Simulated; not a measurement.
Species: Yb+. Configuration: [Xe] 4f14 6s1. Method: scalar-relativistic Kohn-Sham, Slater X-alpha with alpha = 0.551, spin-polarised, spherical densities, point nucleus; open shells are filled with parallel spins first (spin-orbit coupling, left out, can overturn this in heavy ions); computed with a radial shooting solver on a logarithmic mesh with Libxc functionals.

Normalised radial functions P(r) = r R(r), r in bohr:

| r | 6s down | 4f down |
|---|---|---|
| 0.002119 | 0.0279 | 0.0000 |
| 0.002467 | 0.0309 | 0.0000 |
| 0.002872 | 0.0340 | 0.0000 |
| 0.003371 | 0.0374 | 0.0000 |
| 0.003924 | 0.0407 | 0.0000 |
| 0.004568 | 0.0438 | 0.0000 |
| 0.005361 | 0.0469 | 0.0000 |
| 0.006241 | 0.0493 | 0.0000 |
| 0.007266 | 0.0509 | 0.0000 |
| 0.008459 | 0.0515 | 0.0000 |
| 0.009926 | 0.0507 | 0.0001 |
| 0.01156 | 0.0480 | 0.0001 |
| 0.01345 | 0.0430 | 0.0002 |
| 0.01566 | 0.0354 | 0.0003 |
| 0.01838 | 0.0242 | 0.0005 |
| 0.0214 | 0.0105 | 0.0008 |
| 0.02491 | -0.0060 | 0.0014 |
| 0.029 | -0.0245 | 0.0025 |
| 0.03403 | -0.0446 | 0.0043 |
| 0.03961 | -0.0622 | 0.0072 |
| 0.04612 | -0.0754 | 0.0118 |
| 0.05412 | -0.0811 | 0.0197 |
| 0.063 | -0.0755 | 0.0315 |
| 0.07335 | -0.0570 | 0.0495 |
| 0.08539 | -0.0254 | 0.0762 |
| 0.1002 | 0.0185 | 0.1173 |
| 0.1167 | 0.0630 | 0.1720 |
| 0.1358 | 0.0996 | 0.2456 |
| 0.1581 | 0.1166 | 0.3401 |
| 0.1855 | 0.1028 | 0.4624 |
| 0.216 | 0.0563 | 0.5967 |
| 0.2514 | -0.0151 | 0.7406 |
| 0.2951 | -0.0969 | 0.8887 |
| 0.3435 | -0.1544 | 1.0095 |
| 0.3999 | -0.1681 | 1.0950 |
| 0.4655 | -0.1260 | 1.1339 |
| 0.5463 | -0.0283 | 1.1207 |
| 0.636 | 0.0906 | 1.0617 |
| 0.7404 | 0.2009 | 0.9676 |
| 0.8619 | 0.2695 | 0.8507 |
| 1.011 | 0.2721 | 0.7169 |
| 1.178 | 0.2018 | 0.5906 |
| 1.371 | 0.0709 | 0.4735 |
| 1.596 | -0.0977 | 0.3704 |
| 1.873 | -0.2837 | 0.2791 |
| 2.18 | -0.4379 | 0.2084 |
| 2.538 | -0.5456 | 0.1519 |
| 2.979 | -0.5938 | 0.1057 |
| 3.467 | -0.5765 | 0.0725 |
| 4.037 | -0.5089 | 0.0480 |
| 4.699 | -0.4096 | 0.0304 |
| 5.515 | -0.2940 | 0.0178 |
| 6.42 | -0.1929 | 0.0100 |
| 7.474 | -0.1128 | 0.0052 |
| 8.701 | -0.0578 | 0.0025 |
| 10.21 | -0.0243 | 0.0010 |
| 11.89 | -0.0089 | 0.0004 |

6s down (empty): eigenvalue -7.196 eV, 5 radial nodes at r = 0.0236, 0.0940, 0.244, 0.567, 1.47 bohr, <r> = 3.64 bohr, 90 % of the charge inside 5.39 bohr. 4f down: eigenvalue -6.137 eV, 0 radial nodes, <r> = 0.809 bohr, 90 % of the charge inside 1.43 bohr.

The calculation behind this took 0.46 s (wall time) on one thread (processor not recorded).
